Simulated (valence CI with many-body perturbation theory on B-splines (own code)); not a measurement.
**Ds LXXIX: electric-dipole lines**

Calculated by relativistic CI+MBPT: four valence electrons over a frozen Dirac-Fock core [Ar] 3d10, radial functions for each j: 11 s, 11 p, 9 d, 7 f, 5 g, 2 h, 1 i, with the one-electron correlation potential Σ1 (screened to all orders), the two-electron term Σ2, the three-electron term Σ3, Breit, model QED; selected single and double excitations, second order for the rest (own B-spline code, finite nucleus).

The last digits are not significant, and no measured levels were compared; by estimate large intervals hold to a few tenths of a per cent, small ones and those within an open d or f shell to about a per cent.

Lines 1 to 50 of 260 in falling wavelength, among levels below 2463.1 eV, chosen from the strongest by gf and those to the six lowest levels. Wavelengths and rates use the calculated energies. Electric multipoles are in the length gauge, E1 and E2 with the static RPA response of the core. Weak lines are less certain than strong ones. Lines between different terms over intervals too small for the method are left out, as are lines whose strength nearly cancels. The highest levels of a list are the least certain.

Levels are named by their leading jj configuration (3d3/2^4 stands for four electrons in 3d with j = 3/2), which in mixed levels can hold well under half, so a name can repeat and another be missing. Letters in brackets count levels of one name in rising energy.

```
λ vac (Å)                           Upper                           Lower   A (s⁻¹)  S (a.u.)
    74.17  (4s 4p1/2 4p3/2 4d3/2) J=3 [a]          (4s^2 4p3/2 4d3/2) J=2  1.37e+10  1.93e-02
    68.95          (4s 4p1/2^2 4d3/2) J=2          (4s^2 4p1/2 4d3/2) J=1  3.22e+10  2.61e-02
    68.72      (4s 4p1/2 4p3/2 4d3/2) J=4          (4s^2 4p3/2 4d3/2) J=3  3.63e+10  5.24e-02
    67.57       (4p1/2^2 4p3/2 4d3/2) J=3  (4s 4p1/2 4p3/2 4d3/2) J=2 [d]  2.33e+10  2.48e-02
    65.97  (4s 4p1/2 4p3/2 4d5/2) J=4 [b]          (4s^2 4p3/2 4d5/2) J=3  1.40e+10  1.78e-02
    63.71  (4s 4p1/2 4p3/2 4d3/2) J=2 [b]          (4s^2 4p3/2 4d3/2) J=2  3.69e+10  2.36e-02
    63.61      (4s 4p1/2 4p3/2 4d5/2) J=5          (4s^2 4p3/2 4d5/2) J=4  4.85e+10  6.78e-02
    62.65          (4s 4p1/2^2 4p3/2) J=2          (4s^2 4p1/2 4p3/2) J=2  4.30e+10  2.61e-02
    62.48          (4s 4p1/2 4p3/2^2) J=3              (4s^2 4p3/2^2) J=2  4.91e+10  4.14e-02
    62.46  (4s 4p1/2 4p3/2 4d5/2) J=4 [c]          (4s^2 4p3/2 4d5/2) J=3  3.70e+10  4.00e-02
    62.36          (4s 4p1/2^2 4f5/2) J=3          (4s^2 4p1/2 4f5/2) J=2  6.25e+10  5.24e-02
    62.16  (4s 4p1/2 4p3/2 4d3/2) J=3 [b]          (4s^2 4p3/2 4d3/2) J=2  2.56e+10  2.13e-02
    62.00          (4s 4p1/2^2 4d5/2) J=3          (4s^2 4p1/2 4d5/2) J=3  4.30e+10  3.54e-02
    61.82  (4s 4p1/2 4p3/2 4d3/2) J=2 [c]          (4s^2 4p3/2 4d3/2) J=1  2.82e+10  1.64e-02
    61.49  (4s 4p1/2 4p3/2 4d3/2) J=1 [c]          (4s^2 4p3/2 4d3/2) J=1  5.92e+10  2.04e-02
    61.43       (4p1/2^2 4p3/2 4d3/2) J=2  (4s 4p1/2 4p3/2 4d3/2) J=3 [b]  3.47e+10  1.98e-02
    61.34  (4s 4p1/2 4p3/2 4d5/2) J=3 [b]          (4s^2 4p3/2 4d5/2) J=2  3.97e+10  3.17e-02
    61.25          (4s 4p1/2^2 4d5/2) J=3          (4s^2 4p1/2 4d5/2) J=2  5.86e+10  4.65e-02
    61.09           (4p1/2^2 4p3/2^2) J=2      (4s 4p1/2 4p3/2^2) J=2 [b]  4.09e+10  2.30e-02
    60.97  (4s 4p1/2 4p3/2 4d3/2) J=3 [c]          (4s^2 4p3/2 4d3/2) J=3  6.40e+10  5.01e-02
    60.97          (4s 4p1/2^2 4f7/2) J=4          (4s^2 4p1/2 4f7/2) J=4  4.86e+10  4.89e-02
    60.73          (4s 4p1/2^2 4f7/2) J=4          (4s^2 4p1/2 4f7/2) J=3  8.52e+10  8.48e-02
    60.58          (4s 4p1/2^2 4p3/2) J=2          (4s^2 4p1/2 4p3/2) J=1  4.77e+10  2.61e-02
    60.57  (4s 4p1/2 4p3/2 4d5/2) J=1 [c]          (4s^2 4p3/2 4d5/2) J=1  5.81e+10  1.91e-02
    60.09       (4p1/2^2 4p3/2 4d3/2) J=0  (4s 4p1/2 4p3/2 4d3/2) J=1 [b]  1.40e+11  1.50e-02
    59.99       (4p1/2^2 4p3/2 4d3/2) J=2  (4s 4p1/2 4p3/2 4d3/2) J=2 [b]  5.04e+10  2.69e-02
    59.92          (4s 4p1/2^2 4d3/2) J=1          (4s^2 4p1/2 4d3/2) J=2  9.52e+10  3.03e-02
    59.90  (4s 4p1/2 4p3/2 4d5/2) J=2 [c]          (4s^2 4p3/2 4d5/2) J=1  6.03e+10  3.20e-02
    59.84       (4p1/2^2 4p3/2 4d3/2) J=1  (4s 4p1/2 4p3/2 4d3/2) J=1 [c]  7.39e+10  2.35e-02
    59.73          (4s 4p1/2^2 4f5/2) J=2          (4s^2 4p1/2 4f5/2) J=3  9.80e+10  5.15e-02
    59.53       (4p1/2^2 4p3/2 4d3/2) J=1  (4s 4p1/2 4p3/2 4d3/2) J=2 [c]  6.01e+10  1.88e-02
    59.51       (4p1/2^2 4p3/2 4d3/2) J=3  (4s 4p1/2 4p3/2 4d3/2) J=3 [c]  7.85e+10  5.71e-02
    59.44  (4s 4p1/2 4p3/2 4d5/2) J=2 [b]          (4s^2 4p3/2 4d5/2) J=2  5.18e+10  2.68e-02
    58.93          (4s 4p1/2^2 4f7/2) J=3          (4s^2 4p1/2 4f7/2) J=4  9.77e+10  6.91e-02
    58.86          (4s 4p1/2^2 4f5/2) J=3          (4s^2 4p1/2 4f5/2) J=3  5.84e+10  4.12e-02
    58.71          (4s 4p1/2^2 4f7/2) J=3          (4s^2 4p1/2 4f7/2) J=3  2.96e+10  2.07e-02
    57.91          (4s 4p1/2^2 4d5/2) J=2          (4s^2 4p1/2 4d5/2) J=3  1.04e+11  5.00e-02
    57.83          (4s 4p1/2^2 4d3/2) J=2          (4s^2 4p1/2 4d3/2) J=2  7.01e+10  3.35e-02
    57.61  (4s 4p1/2 4p3/2 4d5/2) J=3 [d]          (4s^2 4p3/2 4d5/2) J=3  6.10e+10  4.03e-02
    57.15  (4s 4p1/2 4p3/2 4d5/2) J=4 [b]          (4s^2 4p3/2 4d5/2) J=4  3.83e+10  3.18e-02
    56.85  (4s 4p1/2 4p3/2 4d5/2) J=2 [d]          (4s^2 4p3/2 4d5/2) J=3  8.00e+10  3.63e-02
    55.91          (4s 4p1/2^2 4p3/2) J=1          (4s^2 4p1/2 4p3/2) J=2  1.27e+11  3.30e-02
    55.90      (4s 4p1/2 4p3/2^2) J=1 [a]              (4s^2 4p3/2^2) J=2  5.34e+10  1.38e-02
    55.64      (4s 4p1/2 4p3/2^2) J=2 [b]              (4s^2 4p3/2^2) J=2  7.57e+10  3.22e-02
    55.34  (4s 4p1/2 4p3/2 4d5/2) J=3 [c]          (4s^2 4p3/2 4d5/2) J=4  8.02e+10  4.70e-02
    54.54           (4p1/2^2 4p3/2^2) J=2          (4s 4p1/2 4p3/2^2) J=3  1.44e+11  5.77e-02
    54.50  (4s 4p1/2 4p3/2 4d5/2) J=4 [c]          (4s^2 4p3/2 4d5/2) J=4  3.24e+10  2.33e-02
    54.34  (4s 4p1/2 4p3/2 4d3/2) J=1 [d]          (4s^2 4p3/2 4d3/2) J=2  6.24e+10  1.48e-02
    54.33  (4s 4p1/2 4p3/2 4d3/2) J=2 [d]          (4s^2 4p3/2 4d3/2) J=3  8.85e+10  3.50e-02
    54.26          (4s 4p1/2^2 4p3/2) J=1          (4s^2 4p1/2 4p3/2) J=1  3.87e+10  9.16e-03
```

Time and hardware: the calculation behind this took 3 min of wall time on one thread of Arm Neoverse V2. The host was shared with other jobs.
